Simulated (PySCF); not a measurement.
Al(H)(Me)2(NH3) (C2H10AlN), SMILES N.[CH3][AlH][CH3] (of its parts, which are bonded in the computed structure), neutral, multiplicity 1.

Geometry: B3LYP-D3(BJ)/def2-SVP. The structure was generated by enumeration; whether it is a known compound was not checked.

Level of theory: PySCF with TDA-PBE/def2-SVPD.

Vertical excitations. Gas-phase values at a fixed geometry. State labels are in the subgroup Cs.

Computed lowest excited states:
```csv
state,symmetry,energy (eV),λ (nm),f,main pairs
S1,A",4.55,272,0.004,HOMO→LUMO 100 %
S2,A',4.66,266,0.002,HOMO−1→LUMO 100 %
S3,A",6.00,206,0.040,HOMO→LUMO+1 97 %
S4,A',6.09,204,0.010,"HOMO−1→LUMO+1 73 %, HOMO→LUMO+2 26 %"
S5,A',6.19,200,0.031,"HOMO→LUMO+2 72 %, HOMO−1→LUMO+1 25 %"
S6,A",6.24,199,0.063,HOMO−1→LUMO+2 97 %
S7,A',6.40,194,0.084,HOMO−2→LUMO 97 %
S8,A",6.45,192,0.003,HOMO→LUMO+3 100 %
S9,A',6.53,190,0.015,HOMO−1→LUMO+3 99 %
S10,A',7.05,176,0.044,HOMO→LUMO+4 99 %
T1,A",4.51,275,0,HOMO→LUMO 100 %
T2,A',4.56,272,0,HOMO−1→LUMO 100 %
T3,A",5.83,213,0,HOMO→LUMO+1 98 %
T4,A',5.85,212,0,HOMO−1→LUMO+1 97 %
```
Triplets are in the Tamm–Dancoff approximation.
